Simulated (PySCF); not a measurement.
The geometry has D13h symmetry (within 0.05 Å) and had no frequency check at the DFT level, so a distortion to lower symmetry isn't ruled out.

Delta-SCF ions had no search for a lower state. 

Cartesian coordinates (Å):
SMILES: c1c#cc#cc#cc#cc#cc#cc#cc#cc#cc#cc#cc#cc#1
```xyz
26

C     -5.1992     1.2847    -0.0056
C     -4.7202     2.5551    -0.0044
C     -4.0066     3.5529    -0.0034
C     -2.9920     4.4550    -0.0020
C     -1.8963     5.0067    -0.0008
C     -0.5786     5.3336     0.0003
C      0.6479     5.3137     0.0015
C      1.9665     4.9906     0.0034
C      3.0440     4.4040     0.0047
C      4.0611     3.5049     0.0055
C      4.7435     2.4854     0.0053
C      5.2258     1.2163     0.0053
C      5.3567    -0.0035     0.0059
C      5.1937    -1.3513     0.0060
C      4.7421    -2.4919     0.0046
C      3.9710    -3.6094     0.0025
C      3.0404    -4.4086     0.0014
C      1.8382    -5.0396     0.0013
C      0.6428    -5.3146     0.0005
C     -0.7149    -5.3162    -0.0012
C     -1.9014    -5.0045    -0.0035
C     -3.1045    -4.3753    -0.0053
C     -4.0101    -3.5478    -0.0054
C     -4.7831    -2.4317    -0.0050
C     -5.2003    -1.2781    -0.0056
C     -5.3664     0.0694    -0.0062
```
Charge 0, multiplicity 1.

Q: Predict the vertical ionisation energy (Delta-SCF), HOMO–LUMO gap, total energy, vertical electron affinity (Delta-SCF) and LUMO from PBE0-D3(BJ)/def2-SVP // CAM-B3LYP-D3(BJ)/def2-SVP run with PySCF 2.14.0.

A: 
The vertical ionisation energy (Delta-SCF) is 7.87 eV and the HOMO–LUMO gap is 3.25 eV. The total energy is -988.1054 Ha. The vertical electron affinity (Delta-SCF) is 2.56 eV and the LUMO is -3.59 eV.
